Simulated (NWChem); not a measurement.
```json
[
 {"": "A", "SMILES": "[Se]([SiH3])F", "formula": "SiH3SeF", "geometry optimised at": "B3LYP/6-31G* (spherical d)"},
 {"": "B", "SMILES": "[ZrH3][I]", "formula": "ZrH3I", "geometry optimised at": "PBE0/def2-SVP"},
 {"": "C", "SMILES": "Cl[TeH]", "formula": "HTeCl", "geometry optimised at": "PBE0/def2-SVP"},
 {"": "D", "SMILES": "[NH2][Ge][Br]", "formula": "GeNH2Br, singlet", "geometry optimised at": "PBE0/def2-SVP"}
]
```

**Question.** Rank by lowest singlet excitation energy, lowest first, as NWChem gives it at B3LYP/def2-SVPD, full TDDFT; def2 core potentials past Kr. Flexible species stand in one conformer each, which need not be the lowest.

**Answer.** C (2.26 eV), A (2.89 eV), B (3.90 eV), D (4.22 eV)
